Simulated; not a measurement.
Total energies of In(PH3)Et3 (C6H18InP) from the program at PBE0-D4/def2-TZVP, gas phase (1 Eh = 27.2114 eV = 2625.5 kJ/mol). The reference geometry is relaxed at r2SCAN-D4/def2-SVP.

```xyz
26

In    0.150    0.689    0.182
P    -0.478   -2.059   -0.506
H     0.572   -2.975   -0.797
H    -1.277   -2.377   -1.640
H    -1.168   -2.903    0.409
C    -1.672    1.491   -0.764
C    -2.969    0.926   -0.188
H    -1.606    1.300   -1.850
H    -1.650    2.590   -0.651
H    -3.871    1.337   -0.681
H    -3.028   -0.173   -0.296
H    -3.068    1.139    0.890
C     2.036    0.654   -0.957
C     1.848    0.384   -2.449
H     2.701   -0.101   -0.500
H     2.540    1.626   -0.805
H     2.805    0.360   -3.005
H     1.354   -0.588   -2.637
H     1.217    1.151   -2.929
C     0.185    0.264    2.344
C     1.244   -0.760    2.748
H    -0.823   -0.070    2.647
H     0.355    1.219    2.872
H     1.246   -0.969    3.835
H     1.097   -1.733    2.244
H     2.262   -0.424    2.484
```

| state | geometry | energy (Eh) |
| --- | --- | --- |
| charge 0 singlet | reference | -770.60622 |
| charge 1 doublet | reference | -770.32208 |
| charge -1 doublet | reference | -770.56848 |
| free In atom (doublet) | – | -190.11398 |
| free P atom (quartet) | – | -341.13505 |
| free H atom (doublet) | – | -0.50104 |
| free C atom (triplet) | – | -37.80537 |

In the def2 sets In takes a core potential; there is no spin–orbit coupling.

(1) Work out the vertical ionisation energy to the doublet.

(2) Work out the vertical electron affinity, to the doublet.

(3) Give the fundamental gap IE − EA, the Mulliken electronegativity (IE + EA)/2 and the hardness (IE − EA)/2.

(4) What is the binding energy per atom against free atoms?

(1) E(charge 1 doublet) − E(charge 0 singlet) = -770.32208 − (-770.60622) = 0.28414 Eh = 7.73 eV. For comparison, −ε of the highest occupied level is 6.13 eV at this level, 1.60 eV less.

(2) E(charge 0 singlet) − E(charge -1 doublet) = -770.60622 − (-770.56848) = -0.03774 Eh = -1.03 eV; negative, so the extra electron isn't bound. The basis lacks diffuse functions, which makes affinities too small.

(3) From the values in Eh: IE − EA = 0.28414 − (-0.03774) = 0.32188 Eh = 8.76 eV; (IE + EA)/2 = 3.35 eV; (IE − EA)/2 = 4.38 eV. The HOMO–LUMO gap of the same run is 6.05 eV, 2.71 eV smaller than the fundamental gap.

(4) Atoms: 1 × (-190.11398) + 1 × (-341.13505) + 18 × (-0.50104) + 6 × (-37.80537) = -767.09997 Eh. Binding: -767.09997 − (-770.60622) = 3.50625 Eh = 95.41 eV, or 3.67 eV for each of 26 atoms (no zero-point energy, no counterpoise term).

At PBE0-D4/def2-TZVP the highest occupied level of the charge -1 doublet lies above zero (up to 2.23 eV). By energy differences it is unbound by 1.03 eV (vertical, against the charge 0 singlet, at PBE0-D4/def2-TZVP) and held by the finite basis.

Time and hardware: 3 timed runs behind this (PBE0-D4/def2-TZVP single point; inputs of 26 atoms) needed 15 s to 3.9 min of wall time each, on 4 threads of Arm Neoverse V2. Launch command: `dft run in.yaml --threads 4 --pin off --events-out ev --progress --plain --max-ram 6963MiB`. The hosts were shared, and the program was a development build.
